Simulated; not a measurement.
Cm+, configuration [Rn] 5f5.5 6d0.5 7s2 7p1 (fractional occupations, a model configuration).

All-electron calculation, Dirac Kohn-Sham, PBE, spin-unpolarised, spherical densities, point nucleus; open shells are shared between the two j in proportion to 2j + 1. Program: a radial shooting solver on a logarithmic mesh with Libxc functionals.

Energy parts (hartree):
| part | energy |
|---|---|
| total | -31365.5898 |
| kinetic | 39504.8429 |
| electron-nucleus | -81897.0029 |
| Hartree | 11544.2649 |
| exchange-correlation | -517.6946 |

Orbitals (lengths in bohr, moments of r in powers of bohr; <r^-3> diverges for s and p1/2):
orbital      occ.  eigenvalue (hartree)       <r^4>      <r^2>      <r>  <r^-3>
1s1/2           2             -4728.219   1.549e-07  0.0002309  0.01278       -
2s1/2           2             -898.2013  0.00002057   0.003379  0.05281       -
2p1/2           2             -866.9111  0.00001163   0.002308  0.04253       -
2p3/2           4             -692.5545  0.00002369   0.003469  0.05334   41290
3s1/2           2             -230.4428   0.0007309    0.02191   0.1378       -
3p1/2           2             -216.2931   0.0006160    0.01961   0.1292       -
3p3/2           4             -175.6632    0.001033    0.02568   0.1486   10440
3d3/2           4             -153.7898   0.0006462    0.01916   0.1278    1865
3d5/2           6             -145.7628   0.0007470    0.02076   0.1334    1398
4s1/2           2             -60.79675     0.01451     0.1007   0.2984       -
4p1/2           2             -54.35599     0.01464    0.09995   0.2961       -
4p3/2           4             -43.53422     0.02326     0.1265   0.3337    2820
4d3/2           4             -33.44677     0.02379     0.1245   0.3287   477.4
4d5/2           6             -31.48875     0.02695     0.1327   0.3397   347.8
4f5/2           6             -18.20971     0.02665     0.1232   0.3250   88.21
4f7/2           8             -17.68094     0.02829     0.1271   0.3303   82.08
5s1/2           2             -14.39556      0.2469     0.4203   0.6131       -
5p1/2           2             -11.81674      0.2905     0.4522   0.6345       -
5p3/2           4              -9.11493      0.4641     0.5712   0.7135   701.7
5d3/2           4              -5.35629      0.7354     0.7013   0.7862   100.8
5d5/2           6              -4.95042      0.8425     0.7500   0.8131   72.36
6s1/2           2              -2.64048       5.382      1.947    1.321       -
6p1/2           2              -1.85128       8.246      2.377    1.456       -
6p3/2           4              -1.37056       14.67      3.156    1.677   119.8
5f5/2     2.35714              -0.89768       4.535      1.536    1.134   9.966
5f7/2     3.14286              -0.84067       5.045      1.613    1.161   9.077
6d3/2         0.2              -0.48606       67.05      6.372    2.354   9.801
7s1/2           2              -0.47642       194.3      11.58    3.222       -
6d5/2         0.3              -0.44768       81.32      7.011    2.469   6.744
7p1/2    0.333333              -0.31469       406.0      16.57    3.847       -
7p3/2    0.666667              -0.25661       685.4      21.60    4.394   14.84

The highest occupied level is 7p3/2 at -6.983 eV. Summed over all electrons, <r^2> = 92.13 bohr^2, which gives a Langevin (diamagnetic) susceptibility term of -73 x 10^-6 cm^3/mol. The density falls to 0.001 e/bohr^3 at r = 5.14 bohr.

The calculation behind this took 0.24 s (wall time) on one thread (processor not recorded).
